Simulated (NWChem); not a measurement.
System: BH₂OClF₂; SMILES of its parts FB(F)Cl.O

Output (shortened):

```
             Northwest Computational Chemistry Package (NWChem) 7.3.0
             --------------------------------------------------------

 C1  symmetry detected

                             Geometry "geometry" -> ""
                             -------------------------

 Output coordinates in angstroms (scale by  1.889725989 to convert to a.u.)

  No.       Tag          Charge          X              Y              Z
 ---- ---------------- ---------- -------------- -------------- --------------
    1 B                    5.0000     0.27042972     0.23719642     0.00075963
    2 F                    9.0000     0.74433530     0.75823564     1.15432235
    3 F                    9.0000     0.75789940     0.76416561    -1.14393567
    4 Cl                  17.0000    -0.07035193    -1.53494905    -0.00302987
    5 O                    8.0000    -1.36526291     1.00454045    -0.01143066
    6 H                    1.0000    -1.34552744     1.63190732    -0.75759248
    7 H                    1.0000    -1.40864741     1.53830960     0.80326729

 Effective nuclear repulsion energy (a.u.)     231.1696300274

                                 NWChem DFT Module
                                 -----------------

 Summary of "ao basis" -> "ao basis" (spherical)
 ------------------------------------------------------------------------------
       Tag                 Description            Shells   Functions and Types
 ---------------- ------------------------------  ------  ---------------------
 B                          def2-svp                 6       14   3s2p1d
 F                          def2-svp                 6       14   3s2p1d
 Cl                         def2-svp                 8       18   4s3p1d
 O                          def2-svp                 6       14   3s2p1d
 H                          def2-svp                 3        5   2s1p

            General Information
            -------------------
          SCF calculation type: DFT
          Wavefunction type:  closed shell.
          No. of atoms     :     7
          No. of electrons :    50
           Alpha electrons :    25
            Beta electrons :    25
          Charge           :     0
          Spin multiplicity:     1
          Use of symmetry is: off; symmetry adaption is: off
          Maximum number of iterations: 150
          AO basis - number of functions:    84
                     number of shells:    38
          Convergence on energy requested:  1.00D-06
          Convergence on density requested:  1.00D-05
          Convergence on gradient requested:  5.00D-04

              XC Information
              --------------
                        MPW1K Method XC Functional
                     Hartree-Fock (Exact) Exchange  0.428
                        mPW91  Exchange Functional  0.572
                Perdew 1991 Correlation Functional  1.000 non-local
            Perdew 1991 LDA Correlation Functional  1.000 local

             Grid Information
             ----------------
          Grid used for XC integration:  medium
          Radial quadrature: Mura-Knowles
          Angular quadrature: Lebedev.
          Tag              B.-S. Rad. Rad. Pts. Rad. Cut. Ang. Pts.
          ---              ---------- --------- --------- ---------
          B                   0.85       49           8.0       434
          F                   0.50       49           8.0       434
          Cl                  1.00       88          10.0       590
          O                   0.60       49           8.0       434
          H                   0.35       45           9.0       434
          Grid pruning is: on
          Number of quadrature shells:   374
          Spatial weights used:  Erf1

      Superposition of Atomic Density Guess
      -------------------------------------

 Sum of atomic energies:        -758.10224848

      Non-variational initial energy
      ------------------------------

 Total energy =    -759.324089
 1-e energy   =   -1509.588143
 2-e energy   =     519.094424
 HOMO         =      -0.440460
 LUMO         =       0.077661

     ---------------------------------------------
      Total Density - Mulliken Population Analysis
     ---------------------------------------------

    Atom       Charge   Shell Charges
 -----------   ------   -------------------------------------------------------
    1 B    5     4.05   1.99  0.66  0.05  0.93  0.22  0.21
    2 F    9     9.42   1.99  1.15  0.73  3.52  2.03  0.00
    3 F    9     9.42   1.99  1.15  0.73  3.52  2.03  0.00
    4 Cl  17    17.37   2.00  1.99  1.22  0.71  5.94  2.17  3.32  0.01
    5 O    8     8.44   1.99  1.08  0.59  2.96  1.82  0.00
    6 H    1     0.65   0.52  0.08  0.06
    7 H    1     0.65   0.52  0.08  0.06

   convergence    iter        energy       DeltaE   RMS-Dens  Diis-err
 ---------------- ----- ----------------- --------- --------- ---------
 d= 0,ls=0.0,diis     1   -760.7888024582 -9.92D+02  1.22D-02  8.43D-01
 d= 0,ls=0.0,diis     2   -760.8240100564 -3.52D-02  5.22D-03  7.16D-01
 d= 0,ls=0.0,diis     3   -760.8847337438 -6.07D-02  6.44D-04  1.02D-02
 d= 0,ls=0.0,diis     4   -760.8854790463 -7.45D-04  2.53D-04  1.00D-03
 d= 0,ls=0.0,diis     5   -760.8855666498 -8.76D-05  6.33D-05  1.12D-04
  Resetting Diis
 d= 0,ls=0.0,diis     6   -760.8855772460 -1.06D-05  1.68D-05  3.11D-06
 d= 0,ls=0.0,diis     7   -760.8855775392 -2.93D-07  9.52D-06  4.88D-07

         Total DFT energy =     -760.885577539172
      One electron energy =    -1512.913114609160
           Coulomb energy =      583.473910878605
    Exchange-Corr. energy =      -62.616003836022
 Nuclear repulsion energy =      231.169630027405

 Numeric. integr. density =       50.000001391295

                       DFT Final Molecular Orbital Analysis
                       ------------------------------------

 Vector   23  Occ=2.000000D+00  E=-4.282234D-01
              MO Center=  6.3D-02, -6.9D-01, -4.0D-04, r^2= 2.7D+00
   Bfn.  Coefficient  Atom+Function         Bfn.  Coefficient  Atom+Function
  ----- ------------  ---------------      ----- ------------  ---------------
    54      0.442093  4 Cl py                51      0.358947  4 Cl py
    19     -0.253364  2 F  py                33     -0.252547  3 F  py
     5      0.219066  1 B  py                48      0.211067  4 Cl py
    22      0.167161  2 F  py                36      0.166542  3 F  py
    64     -0.162912  5 O  px                 2      0.132135  1 B  s

 Vector   24  Occ=2.000000D+00  E=-3.575858D-01
              MO Center= -6.5D-02, -1.4D+00, -3.5D-03, r^2= 1.4D+00
   Bfn.  Coefficient  Atom+Function         Bfn.  Coefficient  Atom+Function
  ----- ------------  ---------------      ----- ------------  ---------------
    53      0.622167  4 Cl px                50      0.458389  4 Cl px
    47      0.266149  4 Cl px                54     -0.111096  4 Cl py
    65     -0.085586  5 O  py                63      0.082863  5 O  s
    51     -0.081192  4 Cl py                 7      0.056173  1 B  px
    33     -0.054577  3 F  py                68     -0.051783  5 O  py

 Vector   25  Occ=2.000000D+00  E=-3.535719D-01
              MO Center= -3.1D-02, -1.4D+00, -1.5D-03, r^2= 1.4D+00
   Bfn.  Coefficient  Atom+Function         Bfn.  Coefficient  Atom+Function
  ----- ------------  ---------------      ----- ------------  ---------------
    55      0.629391  4 Cl pz                52      0.468008  4 Cl pz
    49      0.270941  4 Cl pz                19     -0.108620  2 F  py
    33      0.104649  3 F  py                22      0.078397  2 F  py
    36     -0.075334  3 F  py                 9      0.066289  1 B  pz
    32      0.040741  3 F  px                18     -0.038214  2 F  px

 Vector   26  Occ=0.000000D+00  E= 3.136648D-02
              MO Center= -1.4D+00,  1.7D+00,  3.5D-02, r^2= 3.0D+00
   Bfn.  Coefficient  Atom+Function         Bfn.  Coefficient  Atom+Function
  ----- ------------  ---------------      ----- ------------  ---------------
    63      0.929484  5 O  s                 76     -0.829497  6 H  s
    81     -0.832491  7 H  s                 68      0.325289  5 O  py
    65      0.217728  5 O  py                62      0.198675  5 O  s
    75     -0.146940  6 H  s                 80     -0.145890  7 H  s
    61      0.109746  5 O  s                 54      0.092373  4 Cl py

 Vector   27  Occ=0.000000D+00  E= 1.064759D-01
              MO Center= -1.4D+00,  1.7D+00,  2.7D-02, r^2= 3.1D+00
   Bfn.  Coefficient  Atom+Function         Bfn.  Coefficient  Atom+Function
  ----- ------------  ---------------      ----- ------------  ---------------
    76      1.271950  6 H  s                 81     -1.269394  7 H  s
    69      0.615945  5 O  pz                66      0.353694  5 O  pz
    80     -0.168094  7 H  s                 75      0.167073  6 H  s
     9      0.072864  1 B  pz                21     -0.044954  2 F  px
    35      0.043988  3 F  px                68     -0.038237  5 O  py

 Vector   28  Occ=0.000000D+00  E= 1.501778D-01
              MO Center=  5.7D-01,  5.3D-02,  2.3D-03, r^2= 2.4D+00
   Bfn.  Coefficient  Atom+Function         Bfn.  Coefficient  Atom+Function
  ----- ------------  ---------------      ----- ------------  ---------------
     7      0.736317  1 B  px                 4     -0.658858  1 B  px
     3      0.505201  1 B  s                  2     -0.343807  1 B  s
    53     -0.313400  4 Cl px                31     -0.216920  3 F  s
    17     -0.215085  2 F  s                  5      0.195887  1 B  py
    67      0.187700  5 O  px                21     -0.182418  2 F  px

     ---------------------------------------------
      Total Density - Mulliken Population Analysis
     ---------------------------------------------

    Atom       Charge   Shell Charges
 -----------   ------   -------------------------------------------------------
    1 B    5     4.63   1.99  0.70 -0.04  1.40  0.30  0.28
    2 F    9     9.20   1.99  1.13  0.74  3.37  1.96  0.01
    3 F    9     9.20   1.99  1.13  0.74  3.37  1.96  0.01
    4 Cl  17    17.22   2.00  1.99  1.24  0.70  5.93  2.15  3.19  0.02
    5 O    8     8.21   1.99  1.08  0.59  2.88  1.66  0.01
    6 H    1     0.77   0.65  0.05  0.07
    7 H    1     0.77   0.65  0.05  0.07

     -------------------------------------------
      Total Density - Lowdin Population Analysis
     -------------------------------------------

    Atom       Charge   Shell Charges
 -----------   ------   -------------------------------------------------------
    1 B    5     5.34   1.96  0.49  0.23  1.30  0.74  0.62
    2 F    9     9.04   1.98  0.99  0.72  3.22  2.13  0.01
    3 F    9     9.04   1.98  0.99  0.72  3.22  2.13  0.01
    4 Cl  17    16.93   2.00  1.95  1.01  0.75  5.83  2.27  3.09  0.02
    5 O    8     7.92   1.97  0.85  0.55  2.69  1.85  0.02
    6 H    1     0.86   0.54  0.15  0.17
    7 H    1     0.86   0.54  0.15  0.17

     Multipole analysis of the density
     ---------------------------------

     L   x y z        total         alpha         beta         nuclear
     -   - - -        -----         -----         ----         -------
     0   0 0 0     -0.000000    -25.000000    -25.000000     50.000000

     1   1 0 0     -1.210263     -0.605131     -0.605131     -0.000000
     1   0 1 0      1.486166      0.743083      0.743083     -0.000000
     1   0 0 1      0.039674      0.019837      0.019837      0.000000

     2   2 0 0    -24.073767    -64.374569    -64.374569    104.675372
     2   1 1 0     -4.804690      2.750753      2.750753    -10.306196
     2   1 0 1     -0.216883     -0.014292     -0.014292     -0.188298
     2   0 2 0    -21.762099   -124.916989   -124.916989    228.071879
     2   0 1 1      0.000350      0.005025      0.005025     -0.009700
     2   0 0 2    -25.579137    -57.409712    -57.409712     89.240286
```

Level: MPW1K/def2-SVP. All runs use the structure optimised with B3LYP/6-31G* (spherical d).

**Question.** Write an input that gives this output.

**Answer.** Several could match; the one computed here: the input that was run:
```
start job
memory heap 200 mb stack 900 mb global 1100 mb
geometry units angstroms noautoz
  B      0.267506     0.229207     0.003672
  F      0.724953     0.753721     1.162293
  F      0.764932     0.758490    -1.135660
  Cl    -0.062518    -1.544965    -0.002957
  O     -1.372535     0.986657    -0.027806
  H     -1.347996     1.613728    -0.774074
  H     -1.428511     1.520595     0.786013
end
basis spherical
  B library def2-svp
  F library def2-svp
  Cl library def2-svp
  O library def2-svp
  H library def2-svp
end
dft
  xc mpw1k
  iterations 150
  mulliken
end
task dft energy
```
